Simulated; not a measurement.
All-electron atom: Th VII in [Hg] 6p4. All-electron calculation, scalar-relativistic Kohn-Sham, PBEsol, spin-polarised, spherical densities, finite nucleus; open shells are filled with parallel spins first (spin-orbit coupling, left out, can overturn this in heavy ions); Fermi nuclear charge, rms radius 5.7848 fm. Program: a radial shooting solver on a logarithmic mesh with Libxc functionals.

Unscreened Slater integrals over Kohn-Sham orbitals (eV). They are taken over the spin-up orbitals. Empty in this configuration: 5f.

F0(6p,6p): 14.170
F2(6p,6p): 7.8536
F0(6p,6s): 15.146
G1(6p,6s): 9.7265
F0(6p,5d): 16.992
F2(6p,5d): 6.0774
G1(6p,5d): 1.9080
G3(6p,5d): 1.8310
F0(6p,5f): 15.533
F2(6p,5f): 7.4266
G2(6p,5f): 5.1787
G4(6p,5f): 3.8661
F0(6s,6s): 16.497
F0(6s,5d): 19.231
G2(6s,5d): 3.5060
F0(6s,5f): 17.126
G3(6s,5f): 5.8726
F0(5d,5d): 26.469
F2(5d,5d): 14.061
F4(5d,5d): 9.5718
F0(5d,5f): 21.099
F2(5d,5f): 9.9844
F4(5d,5f): 6.3875
G1(5d,5f): 11.672
G3(5d,5f): 7.2062
G5(5d,5f): 5.1373
F0(5f,5f): 18.144
F2(5f,5f): 9.2669
F4(5f,5f): 6.0920
F6(5f,5f): 4.4813

Derived for the open shells (J is the average intra-shell exchange parameter used in DFT+U). 6p: J = F2/5 = 1.571 eV.

Timing: the calculation behind this needed 0.29 s of wall time on one thread (processor not recorded).
